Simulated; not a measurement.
Results of a calculation; reference values are marked as such.
Po4+, 80 electrons, occupied as [Kr] 4d10 4f14 5s2 5p5.75 5d10 6s2 7s0.25 (fractional occupations, a model configuration). Code: a radial shooting solver on a logarithmic mesh with Libxc functionals. Model: scalar-relativistic Kohn-Sham, exchange-only LDA, spin-polarised, spherical densities, finite nucleus; open shells are filled with parallel spins first (spin-orbit coupling, left out, can overturn this in heavy ions); Fermi nuclear charge, rms radius 5.5628 fm.

X-ray form factor f0, the Fourier transform of the density (f0(0) = 80):

sin(theta)/lambda (1/angstrom),f0 (electrons)
0.05,79.264
0.1,77.235
0.15,74.297
0.2,70.813
0.25,67.071
0.3,63.299
0.4,56.260
0.5,50.259
0.6,45.251
0.8,37.391
1,31.298
1.25,25.258
1.5,20.777
2,15.634

The run behind this took 0.37 s on one thread (processor not recorded).
